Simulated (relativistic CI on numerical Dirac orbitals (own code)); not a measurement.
# What each ingredient does to the levels of Mt LXXXV

Base calculation: Dirac-Coulomb-Breit CI, separate exchange-only KLI orbitals for each configuration, model QED (radiative potential, 1s self-energy scaled to tabulated hydrogen-like ionisation energies), unscaled Slater integrals.

Configuration list (outside the closed core [Ne]): 3s2 3p6 3d7, 3s2 3p5 3d8, 3s2 3p4 3d9, 3s 3p6 3d8, 3p6 3d9, 3s 3p5 3d9, 3s2 3p6 3d6 4s, 3s2 3p6 3d6 4p, 3s2 3p4 3d8 4s, 3s2 3p6 3d6 4d, 3s2 3p5 3d7 4s, 3s2 3p6 3d6 4f, 3s2 3p4 3d8 4p, 3s2 3p6 3d5 4s2, 3s2 3p5 3d7 4p, 3s2 3p4 3d8 4d, 3s2 3p6 3d5 4s 4p, 3s 3p5 3d8 4s, 3s2 3p5 3d7 4d, 3s2 3p6 3d5 4s 4d, 3s2 3p6 3d6 5s, 3s2 3p6 3d5 4p2, 3s2 3p5 3d6 4s2, 3s2 3p5 3d7 4f, 3s2 3p6 3d6 5p, 3s 3p6 3d7 4s, 3s2 3p6 3d6 5d, 3s 3p5 3d8 4d, 3s2 3p6 3d6 5f, 3s 3p6 3d7 4p, 3p6 3d8 4s, 3s2 3p5 3d7 5s, 3p6 3d8 4p, 3p6 3d7 4s2. Levels of other configurations are missing.

The lowest level and the first level of each name with at least 55 % of one term (blank where a level has no safe partner in the second run):

| Level | Base (eV) | Shift (eV) |
| --- | --- | --- |
| 3s2 3p6 3d7 4F_9/2 | 0.00 | 0.00 |
| 3s2 3p6 3d7 4F_7/2 | 425.17 | -0.27 |
| 3s2 3p6 3d7 2H_11/2 | 445.33 | -0.10 |
| 3s2 3p6 3d7 2F_7/2 | 461.43 | -0.04 |
| 3s2 3p6 3d7 2F_5/2 | 467.49 | -0.09 |
| 3s2 3p6 3d7 2D_3/2 | 501.03 | -0.24 |
| 3s2 3p6 3d7 4F_5/2 | 860.77 | -0.46 |
| 3s2 3p5 3d8 4G°_11/2 | 1007.17 | -1.28 |
| 3s2 3p5 3d8 4F°_9/2 | 1037.56 | -0.50 |
| 3s2 3p5 3d8 2P°_1/2 | 1060.08 | -0.22 |
| 3s2 3p5 3d8 2P°_3/2 | 1086.08 | +0.09 |
| 3s2 3p5 3d8 4G°_9/2 | 1443.71 | -1.29 |
| 3s2 3p5 3d8 2H°_11/2 | 1473.88 | -1.24 |
| 3s2 3p5 3d8 2G°_9/2 | 1508.75 | -0.62 |

At this charge energies of transitions that change n are usually good to better than 1 %, and those within a shell (Δn = 0) to a few per cent.

**Question.** One thing was changed in a second run, which moved the levels as shown. Which?
A. Breit term removed
B. only the first 3 configurations
C. QED terms removed

**Answer.** B. Only the first 3 configurations. With fewer configurations the levels that remain lose their mixing partners.

LS names give the leading component of a level, which can be under half, so a name can repeat, a term be missing and a line seem to break the LS rules.

Of two timed runs behind this, the shorter took 0.18 s of wall time and the longer 19 s, on one thread (processor not recorded).
